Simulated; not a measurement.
PBE against PBE0 for [I3Si]+. Each level is taken at its own relaxed geometries (where no basis is named, def2-TZVP with def2 ECPs; DFT functionals carry a dispersion term only where D3 is named).

The structure compared is the lowest at PBE0 among those that both levels reach and that pass the checks made (modes over 15 cm⁻¹, clear bonding, no singlet with degenerate open orbitals and, where defined, T1 under 0.022 for singlets or 0.03 for open shells and <S²> within 0.1 of the pure value). Its geometry at PBE0:

```xyz
4

I     -1.9157    -1.3426    -0.0067
Si    -0.0001     0.0001    -0.0001
I      2.1196    -0.9863    -0.0810
I     -0.2038     2.3288     0.0879
```
Charge +1, spin multiplicity 1.

| quantity | PBE | r2SCAN | B3LYP (VWN5) | PBE0 | PBE − PBE0 |
|---|---|---|---|---|---|
| mean I–Si bond of the singlet (Å) | 2.362 | 2.345 | 2.362 | 2.339 | +0.022 |
| highest mode of the singlet (cm⁻¹) | 482 | 498 | 482 | 505 | -23 |
| harmonic zero-point energy of the singlet (kcal/mol) | 2.07 | 2.15 | 2.09 | 2.17 | -0.11 |

Singlets are unrestricted at PBE, r2SCAN, B3LYP (VWN5), PBE0. Only some starts were tried; other isomers or loose complexes may lie lower. Multiplicity 3 is left out (borderline bonding at PBE0). Modes are matched by rank, not by symmetry. 

PBE0 is itself an approximate functional, so these are differences between two approximations. Differences are taken before rounding.
Spin–orbit coupling is left out, which matters for heavy atoms.
Bonds are judged by distance (1.2 times the sum of covalent radii, 1.32 for bridging hydrogen, 1.5 where pieces are held stiffly; atoms across a flat four-ring of two O, N, S or halogen bridges, and doubly bridged s-block atoms, are not joined).
